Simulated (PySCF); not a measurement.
Geometry:
| atom | x (Å) | y (Å) | z (Å) |
| --- | --- | --- | --- |
| Ga1 | 0.027 | 0.320 | -1.008 |
| O2 | 0.001 | 0.470 | 1.166 |
| C3 | 1.161 | 0.705 | 1.957 |
| C4 | 1.851 | -0.574 | 2.372 |
| C5 | -1.265 | 0.608 | 1.798 |
| C6 | -1.598 | -0.524 | 2.743 |
| H7 | 0.868 | 1.310 | 2.833 |
| H8 | 1.837 | 1.320 | 1.345 |
| H9 | 1.222 | -1.190 | 3.030 |
| H10 | 2.113 | -1.173 | 1.488 |
| H11 | 2.782 | -0.337 | 2.911 |
| H12 | -1.299 | 1.585 | 2.314 |
| H13 | -1.993 | 0.650 | 0.975 |
| H14 | -0.927 | -0.548 | 3.614 |
| H15 | -2.624 | -0.399 | 3.119 |
| H16 | -1.536 | -1.492 | 2.224 |
| C17 | 2.002 | 0.385 | -1.314 |
| C18 | 2.334 | 0.094 | -2.778 |
| H19 | 2.520 | -0.345 | -0.668 |
| H20 | 2.398 | 1.378 | -1.035 |
| H21 | 3.418 | 0.128 | -2.989 |
| H22 | 1.981 | -0.905 | -3.085 |
| H23 | 1.857 | 0.820 | -3.458 |
| C24 | -1.039 | 1.951 | -1.461 |
| C25 | -2.516 | 1.717 | -1.769 |
| H26 | -0.547 | 2.420 | -2.333 |
| H27 | -0.926 | 2.689 | -0.646 |
| H28 | -3.051 | 2.641 | -2.050 |
| H29 | -2.650 | 1.004 | -2.599 |
| H30 | -3.059 | 1.288 | -0.910 |
| C31 | -0.873 | -1.459 | -1.144 |
| C32 | -0.082 | -2.622 | -0.554 |
| H33 | -1.065 | -1.640 | -2.217 |
| H34 | -1.877 | -1.401 | -0.687 |
| H35 | -0.589 | -3.596 | -0.670 |
| H36 | 0.909 | -2.719 | -1.027 |
| H37 | 0.101 | -2.483 | 0.525 |

Geometry: PBE0-D3(BJ)/def2-SVP; GIAO absolute shieldings from PySCF 2.14, gas phase, non-relativistic, averaged over equivalent atoms.

At PBE0/pcSseg-1 (pcSseg-2 on Ga) (375 basis functions):
| atoms | σ (ppm) |
| --- | --- |
| Ga1 | 1283.7 |
| O2 | 283.2 |
| C3/C5 | 113.6 |
| C4/C6 | 165.6 |
| C18/C25/C32 | 171.8 |
| C17/C24/C31 | 181.5 |
| H7/H8/H12/H13 | 27.70 |
| H9/H10/H11/H14/H15/H16 | 29.99 |
| H21/H22/H23/H28/H29/H30/H35/H36/H37 | 30.14 |
| H19/H20/H26/H27/H33/H34 | 31.02 |

Task: What do these become at PBE/pcSseg-1 (pcSseg-2 on Ga)?

Result: 
```json
{"atoms": "Ga1", "σ at PBE/pcSseg-1 (pcSseg-2 on Ga)": "1200.7", "change": "-83.0"}
{"atoms": "O2", "σ at PBE/pcSseg-1 (pcSseg-2 on Ga)": "265.3", "change": "-17.9"}
{"atoms": "C3/C5", "σ at PBE/pcSseg-1 (pcSseg-2 on Ga)": "106.3", "change": "-7.3"}
{"atoms": "C4/C6", "σ at PBE/pcSseg-1 (pcSseg-2 on Ga)": "160.5", "change": "-5.1"}
{"atoms": "C18/C25/C32", "σ at PBE/pcSseg-1 (pcSseg-2 on Ga)": "166.7", "change": "-5.1"}
{"atoms": "C17/C24/C31", "σ at PBE/pcSseg-1 (pcSseg-2 on Ga)": "174.4", "change": "-7.1"}
{"atoms": "H7/H8/H12/H13", "σ at PBE/pcSseg-1 (pcSseg-2 on Ga)": "27.48", "change": "-0.22"}
{"atoms": "H9/H10/H11/H14/H15/H16", "σ at PBE/pcSseg-1 (pcSseg-2 on Ga)": "29.92", "change": "-0.07"}
{"atoms": "H21/H22/H23/H28/H29/H30/H35/H36/H37", "σ at PBE/pcSseg-1 (pcSseg-2 on Ga)": "30.01", "change": "-0.13"}
{"atoms": "H19/H20/H26/H27/H33/H34", "σ at PBE/pcSseg-1 (pcSseg-2 on Ga)": "30.76", "change": "-0.26"}
```

The largest change is at Ga1 (Ga bonded to 3 C, O). Cost: 375 basis functions. The order of the carbon signals is the same at both levels.

Relativistic effects, spin–orbit coupling among them, are left out; they matter for Ga and for the light atoms bonded to it.

Wall time of the runs with 37 atoms in the input: PBE/pcSseg-1 Ga:pcSseg-2 NMR shielding, 2.3 min; PBE0/pcSseg-1 Ga:pcSseg-2 NMR shielding, 3.1 min. They ran on 2 threads of Intel Xeon Platinum 8375C. Each time covers all that its run computed. The hosts were shared with other jobs.
